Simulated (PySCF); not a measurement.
# How methods differ on the ionisation energy of Es⁹⁸⁺

Es⁹⁸⁺ 1s1 (2S) → Es⁹⁹⁺ (bare nucleus), as a difference of total energies. Calculation: PySCF 2.14, in an uncontracted even-tempered set (16 s from 390 bohr⁻², ratio 2.2; 7 p from 580 bohr⁻², ratio 2.4; 4 d from 1800 bohr⁻², ratio 2.4; 3 f from 2600 bohr⁻², ratio 2.4; 3 g from 3900 bohr⁻², ratio 2.4); the spin-free X2C one-electron Hamiltonian (Gaussian nucleus). The calculations carry no spin-orbit coupling.

| method | ionisation energy (eV) |
| --- | --- |
| UHF | 157276.5 |
| LDA | 157139.2 |
| PBE | 157323.6 |
| PBE0 | 157311.8 |
| r2SCAN | 157312.8 |
| M06-L | 157304.3 |
| B97-3 | 157317.1 |

For one electron Hartree-Fock is exact for this Hamiltonian up to the basis; QED and nuclear recoil make up the gap, and the density functionals add self-interaction.

For comparison: 156927 ± 6 eV (theoretical estimate listed by NIST; NIST Atomic Spectra Database, ionization energies).
